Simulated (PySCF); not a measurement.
nitrogen atom (N), quartet; M062X/cc-pVDZ, C-PCM(dimethylsulfoxide) (PySCF).

The PySCF input:
```python
from pyscf import gto, scf, dft, solvent

mol = gto.M(
    atom='''
N     0.00000000    0.00000000    0.00000000
''',
    basis='cc-pvdz',
    spin=3,
    verbose=4,
)

mf = dft.UKS(mol)
mf.xc = 'm062x'
mf = mf.PCM()
mf.with_solvent.method = 'C-PCM'
mf.with_solvent.eps = 46.826
mf.kernel()
```

What the program printed (banner, timings and long lists left out):

```
PySCF version 2.14.0

[INPUT] verbose = 4
[INPUT] num. atoms = 1
[INPUT] num. electrons = 7
[INPUT] charge = 0
[INPUT] spin (= nelec alpha-beta = 2S) = 3
[INPUT] symmetry False subgroup None
[INPUT] Mole.unit = angstrom
[INPUT] Symbol           X                Y                Z      unit          X                Y                Z       unit  Magmom
[INPUT]  1 N      0.000000000000   0.000000000000   0.000000000000 AA    0.000000000000   0.000000000000   0.000000000000 Bohr   0.0

nuclear repulsion = 0
number of shells = 5
number of NR pGTOs = 26
number of NR cGTOs = 14
basis = cc-pvdz
ecp = {}

******** <class 'pyscf.solvent._attach_solvent.PCMUKS'> ********
method = PCMUKS
initial guess = minao
damping factor = 0
level_shift factor = 0
DIIS = <class 'pyscf.scf.diis.CDIIS'>
diis_start_cycle = 1
diis_space = 8
diis_damp = 0
SCF conv_tol = 1e-09
SCF conv_tol_grad = None
SCF max_cycles = 50
direct_scf = True
direct_scf_tol = 1e-13
number electrons alpha = 5  beta = 2
XC library pyscf.dft.libxc version 7.1.2
    S. Lehtola, C. Steigemann, M. J. T. Oliveira, and M. A. L. Marques,  SoftwareX 7, 1–5 (2018)
XC functionals = m062x
    Y. Zhao and D. G. Truhlar,  Theor. Chem. Acc. 120, 215 (2008)
    Y. Zhao and D. G. Truhlar,  Theor. Chem. Acc. 120, 215 (2008)
radial grids:
    Treutler-Ahlrichs [JCP 102, 346 (1995); DOI:10.1063/1.469408] (M4) radial grids

becke partition: Becke, JCP 88, 2547 (1988); DOI:10.1063/1.454033
pruning grids: <function nwchem_prune>
grids dens level: 3
symmetrized grids: False
atomic radii adjust function: <function treutler_atomic_radii_adjust>
small_rho_cutoff = 0
******** <class 'pyscf.solvent.pcm.PCM'> (In testing) ********

WARN: PCM is an experimental feature. It is still in testing.
Features and APIs may be changed in the future.

lebedev_order = 29 (302 grids per sphere)
eps = 46.826
frozen = False
Set gradient conv threshold to 3.16228e-05
tot grids = 13904
PCM E_diel = -6.40668543632748e-06
Solvent Energy = -6.40668543632748e-06
init E= -54.2488715849236

PCM E_diel = -3.66143402874709e-06
Solvent Energy = -3.66143402874709e-06
cycle= 1 E= -54.5490820960453  delta_E= -0.3  |g|= 0.192  |ddm|= 0.834
PCM E_diel = -1.80231061796699e-06
Solvent Energy = -1.80231061796699e-06
cycle= 2 E= -54.571530046407  delta_E= -0.0224  |g|= 0.0763  |ddm|= 0.279
PCM E_diel = -2.11018930799519e-06
Solvent Energy = -2.11018930799519e-06
cycle= 3 E= -54.5744779840746  delta_E= -0.00295  |g|= 0.00842  |ddm|= 0.0861
PCM E_diel = -2.0696323619329e-06
Solvent Energy = -2.0696323619329e-06
cycle= 4 E= -54.5745431741541  delta_E= -6.52e-05  |g|= 0.000247  |ddm|= 0.0166
PCM E_diel = -2.06832612630081e-06
Solvent Energy = -2.06832612630081e-06
cycle= 5 E= -54.5745432143652  delta_E= -4.02e-08  |g|= 1.84e-05  |ddm|= 0.000333
PCM E_diel = -2.0683093439125e-06
Solvent Energy = -2.0683093439125e-06
cycle= 6 E= -54.5745432145812  delta_E= -2.16e-10  |g|= 9.83e-07  |ddm|= 3e-05
PCM E_diel = -2.06831554461212e-06
Solvent Energy = -2.06831554461212e-06
Extra cycle  E= -54.5745432145816  delta_E= -3.77e-13  |g|= 3.12e-07  |ddm|= 1.17e-06
converged SCF energy = -54.5745432145816  <S^2> = 3.7524829  2S+1 = 4.0012413
```
